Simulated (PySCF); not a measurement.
C₄H₁₂F₂In₂, triplet, geometry from GFN2-xTB of the parent state (such geometries of metal compounds can be far from the true shape) (a higher spin typed on purpose: for a closed-shell molecule this is an excited state) (all electrons, no relativity); M062X/STO-3G run with PySCF.

The PySCF input:
```python
from pyscf import gto, scf, dft

mol = gto.M(
    atom='''
In    1.79035788    0.02237024    0.00445759
In   -1.79104064   -0.02226918   -0.00484948
F    -0.02193029    1.43187492   -0.00111570
C     2.17217917    0.03597530    2.19858615
H     1.95626917   -0.96025016    2.57440356
H     1.48250899    0.76045410    2.62248866
H     3.20046094    0.31195109    2.41309756
C     2.17228352    0.01943389   -2.18983327
H     1.94302895   -0.97601828   -2.55982747
H     3.20421780    0.28028559   -2.40597769
H     1.49241008    0.75052734   -2.61828776
F     0.02157784   -1.43220082    0.00920110
C    -2.18397956   -0.02045152    2.18739551
H    -3.20134597   -0.33560686    2.40053689
H    -2.01096435    0.98841742    2.55161055
H    -1.46755351   -0.71068089    2.62405194
C    -2.15680620   -0.03527045   -2.20189864
H    -1.45667753   -0.75230007   -2.62148869
H    -1.94713002    0.96368677   -2.57416410
H    -3.18065827   -0.32060784   -2.42550740
''',
    basis='sto-3g',
    spin=2,
    verbose=5,
)

mf = dft.ROKS(mol)
mf.xc = 'm062x'
mf.kernel()
```

Task: Predict the main parts of the log of this PySCF run.

Result: 
```
PySCF version 2.14.0

[INPUT] verbose = 5
[INPUT] max_memory = 4000
[INPUT] num. atoms = 20
[INPUT] num. electrons = 152
[INPUT] charge = 0
[INPUT] spin (= nelec alpha-beta = 2S) = 2
[INPUT] symmetry False subgroup None
[INPUT] Mole.unit = angstrom
[INPUT] Symbol           X                Y                Z      unit          X                Y                Z       unit  Magmom
[...]
[INPUT] ---------------- BASIS SET ----------------
[INPUT] l, kappa, [nprim/nctr], expnt,             c_1 c_2 ...
[INPUT] H
[...]
                                0.62391373        0.53532814
                                0.1688554         0.44463454
[INPUT] C
[...]
                                13.045096         0.53532814
                                3.5305122         0.44463454
[...]
                                0.6834831         0.39951283
                                0.2222899         0.70011547
[...]
                                0.6834831         0.60768372
                                0.2222899         0.39195739
[INPUT] In
[...]
                                939.5770707       0.5353281423
                                254.2862231       0.4446345422
[...]
                                105.1120716       0.3995128261
                                34.18570799       0.7001154689
[...]
                                17.07428044       0.2175436044
                                6.587788204       0.9166769611
[...]
                                1.965878882       0.0576109534
                                0.8653847237      1.115578745
[...]
                                0.3052530187      -0.1972567438
                                0.1348356264      1.375495512
[...]
                                105.1120716       0.6076837186
                                34.18570799       0.3919573931
[...]
                                17.07428044       0.5777664691
                                6.587788204       0.4846460366
[...]
                                1.965878882       0.5852047641
                                0.8653847237      0.543944204
[...]
                                0.3052530187      0.629032369
                                0.1348356264      0.6662832743
[...]
                                17.07428044       0.6555473627
                                6.587788204       0.286573259
[...]
                                1.965878882       0.6686785577
                                0.8653847237      0.3052468245
[INPUT] F
[...]
                                30.360812         0.53532814
                                8.2168207         0.44463454
[...]
                                1.5022812         0.39951283
                                0.4885885         0.70011547
[...]
                                1.5022812         0.60768372
                                0.4885885         0.39195739

nuclear repulsion = 1559.5454645627
number of shells = 52
number of NR pGTOs = 288
number of NR cGTOs = 96
basis = sto-3g
ecp = {}

******** <class 'pyscf.dft.roks.ROKS'> ********
method = ROKS
initial guess = minao
damping factor = 0
level_shift factor = 0
DIIS = <class 'pyscf.scf.diis.CDIIS'>
diis_start_cycle = 1
diis_space = 8
diis_damp = 0
SCF conv_tol = 1e-09
SCF conv_tol_grad = None
SCF max_cycles = 50
direct_scf = True
direct_scf_tol = 1e-13
num. doubly occ = 75  num. singly occ = 2
XC library pyscf.dft.libxc version 7.1.2
    S. Lehtola, C. Steigemann, M. J. T. Oliveira, and M. A. L. Marques,  SoftwareX 7, 1–5 (2018)
XC functionals = m062x
    Y. Zhao and D. G. Truhlar,  Theor. Chem. Acc. 120, 215 (2008)
    Y. Zhao and D. G. Truhlar,  Theor. Chem. Acc. 120, 215 (2008)
radial grids:
    Treutler-Ahlrichs [JCP 102, 346 (1995); DOI:10.1063/1.469408] (M4) radial grids

becke partition: Becke, JCP 88, 2547 (1988); DOI:10.1063/1.454033
pruning grids: <function nwchem_prune>
grids dens level: 3
symmetrized grids: False
atomic radii adjust function: <function treutler_atomic_radii_adjust>
[...]
 -1.35908233e+02 -1.35907875e+02 -1.35907563e+02 -1.35866988e+02
 -1.35866792e+02 -1.35866508e+02 -2.62870523e+01 -2.62491550e+01
 -2.48271732e+01 -2.48260262e+01 -2.36194345e+01 -2.36181465e+01
 -2.36156664e+01 -2.35800886e+01 -2.35794069e+01 -2.35789629e+01
 -1.59007683e+01 -1.59006831e+01 -1.58979363e+01 -1.58968707e+01
 -1.58956113e+01 -1.58601386e+01 -1.58601126e+01 -1.58600806e+01
 -1.58598627e+01 -1.58597430e+01 -1.03168212e+01 -1.03166115e+01
 -1.03141656e+01 -1.03125295e+01 -3.75212252e+00 -3.72151376e+00
 -2.67778899e+00 -2.67439117e+00 -2.66677844e+00 -2.64392586e+00
 -2.64211586e+00 -2.63863755e+00 -1.12459082e+00 -1.11434210e+00
 -7.21696894e-01 -7.16742989e-01 -7.13751969e-01 -7.09218869e-01
 -4.26425850e-01 -4.24803496e-01 -4.23550375e-01 -4.22171720e-01
 -4.20245828e-01 -4.17861972e-01 -4.17644164e-01 -4.16545154e-01
 -3.77282980e-01 -3.74251578e-01 -3.72295519e-01 -3.67548499e-01
 -3.62755925e-01 -3.58582922e-01 -3.56870715e-01 -3.47431484e-01
 -3.39125629e-01 -3.31021596e-01 -3.29172828e-01 -3.29101188e-01
 -2.84992273e-01 -2.83621298e-01 -2.56277455e-01 -2.45607125e-01
 -2.44232996e-01 -2.33781904e-01 -2.11312009e-01 -1.78824060e-01
  1.31271699e-01  1.59195011e-01  1.76632365e-01  2.19303272e-01
  2.27663832e-01  3.20609590e-01  4.37626953e-01  4.65972559e-01
  5.58875544e-01  5.60460508e-01  5.62669046e-01  5.65569568e-01
  5.67423100e-01  5.69347623e-01  5.73457805e-01  5.75622212e-01
  5.76352706e-01  5.77893351e-01  5.84267861e-01  5.85307312e-01]
nelec by numeric integration = [77.00002619 75.00002381]
E1 = -19346.013405293495  E2 = 6061.989835706867  Ecoul = 6423.125264208853  Exc = -361.1354285019865
cycle= 31 E= -11724.4781050239  delta_E= -8.73e-11  |g|= 4.25e-06  |ddm|= 0.000108
[...]
                  Roothaan           | alpha              | beta
  Highest 2-occ = -0.211312130943129 | -0.235035908553065 | -0.187588363167502
  Lowest 0-occ =   0.159194849734447 |  0.151413044158177 |  0.166976636628554
  1-occ =         -0.178823772603139 | -0.284575818652106 | -0.0730718823504216
  1-occ =          0.131272079886468 |   0.02061351875583 |  0.241930694391655
  Roothaan mo_energy =
[-9.80313843e+02 -9.80271630e+02 -1.43189410e+02 -1.43148672e+02
 -1.35908234e+02 -1.35907875e+02 -1.35907563e+02 -1.35866988e+02
 -1.35866791e+02 -1.35866508e+02 -2.62870525e+01 -2.62491544e+01
 -2.48271770e+01 -2.48260263e+01 -2.36194348e+01 -2.36181467e+01
 -2.36156666e+01 -2.35800880e+01 -2.35794063e+01 -2.35789623e+01
 -1.59007685e+01 -1.59006833e+01 -1.58979366e+01 -1.58968709e+01
 -1.58956115e+01 -1.58601380e+01 -1.58601120e+01 -1.58600800e+01
 -1.58598620e+01 -1.58597424e+01 -1.03168207e+01 -1.03166110e+01
 -1.03141675e+01 -1.03125270e+01 -3.75212275e+00 -3.72151329e+00
 -2.67778923e+00 -2.67439142e+00 -2.66677866e+00 -2.64392534e+00
 -2.64211542e+00 -2.63863709e+00 -1.12459208e+00 -1.11434313e+00
 -7.21697000e-01 -7.16742401e-01 -7.13751878e-01 -7.09218768e-01
 -4.26426394e-01 -4.24802649e-01 -4.23550895e-01 -4.22170831e-01
 -4.20245708e-01 -4.17862115e-01 -4.17643791e-01 -4.16545059e-01
 -3.77283164e-01 -3.74251846e-01 -3.72295808e-01 -3.67549047e-01
 -3.62755511e-01 -3.58583113e-01 -3.56870910e-01 -3.47432006e-01
 -3.39125366e-01 -3.31021110e-01 -3.29172445e-01 -3.29100814e-01
 -2.84993091e-01 -2.83622064e-01 -2.56278508e-01 -2.45608440e-01
 -2.44233130e-01 -2.33782104e-01 -2.11312131e-01 -1.78823773e-01
  1.31272080e-01  1.59194850e-01  1.76632371e-01  2.19302808e-01
  2.27663619e-01  3.20609228e-01  4.37627019e-01  4.65972668e-01
  5.58875561e-01  5.60460189e-01  5.62669554e-01  5.65570002e-01
  5.67423181e-01  5.69347726e-01  5.73457944e-01  5.75621697e-01
  5.76353811e-01  5.77893451e-01  5.84267934e-01  5.85307483e-01]
nelec by numeric integration = [77.00002619 75.00002381]
E1 = -19346.013413361736  E2 = 6061.989843775176  Ecoul = 6423.125275194601  Exc = -361.135431419425
Extra cycle  E= -11724.4781050239  delta_E= 6.91e-11  |g|= 7.3e-06  |ddm|= 8.52e-05
converged SCF energy = -11724.4781050239
```
